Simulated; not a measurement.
The numbers below are computed, except where a source is named.
Ti5+, configuration [He] 2s2 2p4 3s2 3p5 4p2 (not the ground configuration). Level of theory: scalar-relativistic Kohn-Sham, revPBE, spin-polarised, spherical densities, finite nucleus; open shells are filled with parallel spins first; Fermi nuclear charge, rms radius 3.5921 fm (a radial shooting solver on a logarithmic mesh with Libxc functionals).

Unscreened Slater integrals over Kohn-Sham orbitals (hartree). They are taken over the spin-up orbitals. Empty in this configuration: 3d.

integral,value
"F0(4p,4p)",0.42375
"F2(4p,4p)",0.22735
"F0(4p,3p)",0.53404
"F2(4p,3p)",0.14719
"G0(4p,3p)",0.038345
"G2(4p,3p)",0.046537
"F0(4p,3s)",0.53445
"G1(4p,3s)",0.042739
"F0(4p,2p)",0.59927
"F2(4p,2p)",0.062123
"G0(4p,2p)",0.022129
"G2(4p,2p)",0.024851
"F0(4p,3d)",0.53605
"F2(4p,3d)",0.14425
"G1(4p,3d)",0.047469
"G3(4p,3d)",0.046787
"F0(3p,3p)",1.0204
"F2(3p,3p)",0.51767
"F0(3p,3s)",1.0247
"G1(3p,3s)",0.68063
"F0(3p,2p)",1.3678
"F2(3p,2p)",0.30052
"G0(3p,2p)",0.11836
"G2(3p,2p)",0.12603
"F0(3p,3d)",1.0322
"F2(3p,3d)",0.50571
"G1(3p,3d)",0.59428
"G3(3p,3d)",0.37864
"F0(3s,3s)",1.0303
"F0(3s,2p)",1.3592
"G1(3s,2p)",0.12196
"F0(3s,3d)",1.0376
"G2(3s,3d)",0.45891
"F0(2p,2p)",3.3057
"F2(2p,2p)",1.5632
"F0(2p,3d)",1.3908
"F2(2p,3d)",0.33701
"G1(2p,3d)",0.27752
"G3(2p,3d)",0.15847
"F0(3d,3d)",1.0580
"F2(3d,3d)",0.52692
"F4(3d,3d)",0.33620

Derived for the open shells (J is the average intra-shell exchange parameter used in DFT+U). 2p: J = F2/5 = 0.3126 hartree; in LS coupling 1D lies 6 F2/25 = 0.3752 hartree above 3P. 3p: J = F2/5 = 0.1035 hartree. 4p: J = F2/5 = 0.04547 hartree; in LS coupling 1D lies 6 F2/25 = 0.05456 hartree above 3P.

Run time: the run behind this took 0.14 s (wall time) on one thread (processor not recorded).
